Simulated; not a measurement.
Reactions of C3H5B, SMILES `BC#CC`.

Program: an electronic-structure code. Geometries: PBE0-D4/def2-TZVP. ΔE: electronic, gas phase. CCSD(T)/CBS adds triple-zeta CCSD(T) − MP2 to the extrapolated MP2 energy (def2 sets, frozen cores). This one scheme is used for every species. Double bonds are as drawn, so ΔE can hold a change between cis and trans. DFT in def2-TZVPP. Elements past krypton have def2 core potentials. For Se, Sn, Te outer-core shells are correlated without core-valence functions, which leaves a few kJ/mol of doubt a bond. Scalar relativity is left out up to krypton. One conformer a species, not always the lowest. Close contacts that the SMILES don't draw, and that count in the energies: H···Al 2.02 Å in `B[NH][Al]([F])[SH]`.

```
                                                      reaction  ωB97M-V (kJ/mol)  PBE0-D4 (kJ/mol)  CCSD(T)/CBS(def2) (kJ/mol)
                     `BC#CC` + `[SnH4]` → `CC#[C][SnH3]` + BH₃                53                62                          42
       `BC#CC` + `CO[Si](F)(S)Cl` → `CO[Si](F)(Cl)SC` + `BC#C`                42                48                          39
               `BC#CC` + `CCN[SiH3]` → `BN([SiH3])CC` + `C#CC`               -86               -79                         -89
         `BC#CC` + `C=CN[SiH2]Cl` → `C=CN(C)[SiH2]Cl` + `BC#C`                52                58                          48
                            `BC#CC` + H₂Te → `B[TeH]` + `C#CC`               -13               -15                         -24
        `BC#CC` + `[CH3][AlH][OH]` → `B[O][AlH][CH3]` + `C#CC`               -84               -75                         -83
             `BC#CC` + `C/N=C/[SeH]` → `BC/N=C/[SeH]` + `C#CC`                58                64                          58
                         `BC#CC` + `C=CCN` → `BNCC=C` + `C#CC`              -105               -99                        -105
`BC#CC` + `[NH2][Al]([F])[SH]` → `B[NH][Al]([F])[SH]` + `C#CC`               -65               -61                         -65
```

Largest T1 diagnostic: 0.015, for `B[TeH]`.

Wall-clock times of runs on species here (3 to 15 atoms): PBE0-D4/def2-TZVPP single point (22 runs), 0.25 to 10 s each on 2 to 4 threads, plus one NVIDIA H100 GPU for 2 of the runs; PBE0-D4/def2-TZVP vibrational analysis (16 runs), 1.5 s to 7.2 min each on 2 to 4 threads, plus one NVIDIA H100 GPU for one of the runs. They ran on various AMD EPYC, Arm Neoverse and Intel Xeon processors (where recorded). Some hosts and some GPUs were shared with other jobs. The program was a development build.
